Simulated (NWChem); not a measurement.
```json
[
 {"": "A", "SMILES": "O=CC(F)(F)C", "formula": "C3H4F2O", "geometry optimised at": "B3LYP/6-31G* (spherical d)"},
 {"": "B", "SMILES": "C1SCCC=1", "formula": "C4H6S", "geometry optimised at": "B3LYP/6-31G* (spherical d)"},
 {"": "C", "SMILES": "FC1(F)CCO1", "formula": "C3H4F2O", "geometry optimised at": "B3LYP/6-31G* (spherical d)"},
 {"": "D", "SMILES": "C#CCSC", "formula": "C4H6S", "geometry optimised at": "B3LYP/6-31G* (spherical d)"}
]
```

Rank by dipole moment, lowest first, as NWChem gives it at B3LYP/def2-TZVP. Flexible species stand in one conformer each, which need not be the lowest.

A (0.81 D), D (1.24 D), B (1.58 D), C (3.45 D)
